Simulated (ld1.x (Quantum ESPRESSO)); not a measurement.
Pseudopotential generation for Co (Z = 27): PAW, PBE, scalar-relativistic.

| Property | Result |
| --- | --- |
| Element | Co |
| Generator | ld1.x (Quantum ESPRESSO) 7.5 |
| Type | PAW |
| Functional | PBE |
| Relativity | scalar-relativistic |
| Frozen core | [Ne] |
| Valence charge | 17 |
| Reference configuration | 3s2 3p6 3d7 4s1 4p1 |
| Partial waves | 3s (bound): rcut 1.15, rcutus 1.55 bohr; 4s (bound): rcut 1.15, rcutus 1.55 bohr; 3p (bound): rcut 1.10, rcutus 1.35 bohr; 4p (bound): rcut 1.10, rcutus 1.35 bohr; 3d (bound): rcut 0.85, rcutus 1.00 bohr; 3d channel at -0.35 Ry: rcut 0.85, rcutus 1.00 bohr |
| Local potential | all-electron potential smoothed inside 1.40 bohr (lloc = -2) |
| Core correction | Bessel-smoothed model core, default radius (core density twice the valence density) |
| Augmentation charge | PSQ, inside the norm-conserving radii |

All-electron outer shells of the reference configuration (PBE, scalar-relativistic, ld1.x):

| shell | level (eV) | outermost node (bohr) | outermost maximum (bohr) |
| --- | --- | --- | --- |
| 2s | -900.77 | 0.08 | 0.21 |
| 2p | -771.71 | – | 0.17 |
| 3s | -104.26 | 0.31 | 0.66 |
| 3p | -67.50 | 0.28 | 0.68 |
| 3d | -10.01 | – | 0.66 |
| 4s | -6.62 | 0.96 | 2.26 |
| 4p | -2.12 | 1.05 | 3.09 |

(1) Estimate the cutoffs (Ry, on a coarse ladder) from which the occupation-weighted sum of valence levels, in a spherical-Bessel basis at the reference potential, stays within 10 and 1 mRy of its value at 400 Ry.

(2) Does the potential have ghost states?

(3) Is the overlap operator S = 1 + Σ q|β⟩⟨β| positive definite (Bessel basis up to 400 Ry)?

(4) Which valence shell sets the plane-wave cutoff?

Results:

(1) 110 Ry and 200 Ry.

(2) No extra level below or beside the all-electron valence levels (s, p, d, f tested).

(3) Yes: its lowest eigenvalue is 0.09 (s channel).

(4) 3d: its level needs 140 Ry to come within 1 mRy, against 70 Ry for 4p.

Test run stopped at test 1 of 7 (negative rho).

The run behind this took 1.7 s of wall time on one thread (processor not recorded).
